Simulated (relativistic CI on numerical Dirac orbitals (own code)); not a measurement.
**Calculated levels, Mc⁸⁷⁺**

Computed by Dirac-Coulomb-Breit CI, KLI orbitals optimised for each configuration, QED by a radiative potential, unscaled Slater integrals (own radial code, finite nucleus).

Configurations in the expansion (outside the closed core [Ne] 3s2): 3p6.3d10, 3p6.3d9.4s, 3p6.3d9.4p, 3p6.3d9.4d, 3p5.3d10.4s, 3p6.3d8.4s2, 3p6.3d9.4f, 3p6.3d8.4s.4p, 3p5.3d10.4p, 3p6.3d8.4s.4d, 3p6.3d9.5s, 3p6.3d8.4p2, 3p5.3d9.4s2, 3p5.3d10.4d, 3p6.3d9.5p, 3p6.3d8.4p.4d. Levels of other configurations are missing.

```
No.  Configuration  Term  J   E (eV)    %  Landé g  Lifetime (s)
  1       3p6.3d10    1S  0     0.00  100                       
  2     3p6.3d9.4s    3D  3  4098.00  100    1.304              
  3     3p6.3d9.4s    1D  2  4102.30   59    1.036      7.96e-12
  4     3p6.3d9.4p   3P°  2  4308.50   49    1.260      8.28e-12
  5     3p6.3d9.4p   3F°  3  4309.84   45    1.081      8.25e-12
  6     3p6.3d9.4s    3D  1  4635.70  100    0.463      7.88e-10
  7     3p6.3d9.4s    3D  2  4637.76   59    1.068      9.01e-12
  8     3p6.3d9.4p   3F°  2  4844.67   75    0.734      8.29e-12
  9     3p6.3d9.4p   3D°  1  4853.05   50    0.800      9.89e-15
 10    3p5.3d10.4s   3P°  2  5342.13   98    1.463      1.03e-13
 11    3p5.3d10.4s   1P°  1  5348.48   65    1.130      3.07e-15
 12     3p6.3d9.4p   3F°  4  5472.58  100    1.225      2.71e-14
 13     3p6.3d9.4p   1D°  2  5479.60   46    1.186      2.40e-14
 14     3p6.3d9.4p   3D°  3  5482.49   71    1.213      2.66e-14
 15     3p6.3d9.4p   1P°  1  5483.18   59    1.066      1.04e-14
 16    3p5.3d10.4p    3P  1  5550.96   49    1.472      1.36e-13
 17    3p5.3d10.4p    3D  2  5556.04   50    1.135      8.76e-14
 18     3p6.3d9.4d    3P  1  5763.08   48    1.483      2.01e-14
 19     3p6.3d9.4d    3G  4  5763.42   50    1.023      2.40e-14
 20     3p6.3d9.4d    3D  2  5769.74   50    1.145      2.18e-14
 21     3p6.3d9.4d    3F  3  5771.48   50    1.058      2.35e-14
 22     3p6.3d9.4d    1P  1  5961.79   56    1.163      4.48e-13
 23     3p6.3d9.4d    3G  5  5964.48  100    1.177      4.23e-13
 24     3p6.3d9.4d    3D  3  5972.80   61    1.176      4.15e-13
 25     3p6.3d9.4d    1D  2  5975.56   48    1.172      3.08e-13
 26     3p6.3d9.4d    3F  4  5976.17   80    1.178      4.07e-13
 27     3p6.3d9.4p   3P°  0  6005.92  100               2.73e-14
 28     3p6.3d9.4p   3F°  3  6012.89   53    1.041      2.69e-14
 29     3p6.3d9.4p   3P°  1  6013.09   52    1.031      1.92e-14
 30     3p6.3d9.4p   3D°  2  6018.44   53    1.041      2.65e-14
```

Energies count from the lowest computed level; ° marks odd parity; lifetimes are radiative, by E1, M1, E2, M2 decay to levels of this space only; some are left blank where a channel outside the calculation adds to the decay or the decay crosses a small, uncertain gap.

The mean weight of the leading LS term, summed over parents, in these 30 levels is 66 %, and that of the leading jj configuration (from the same eigenvectors) 99 %, so jj coupling describes them better and the LS labels are nominal.

At this charge energies of transitions that change n are usually good to better than 1 %, and those within a shell (Δn = 0) to a few per cent.

LS names give the leading component of a level, which can be under half, so a name can repeat, a term be missing and a line seem to break the LS rules.

Timing: the run behind this took 0.85 s of wall time on one thread (processor not recorded).
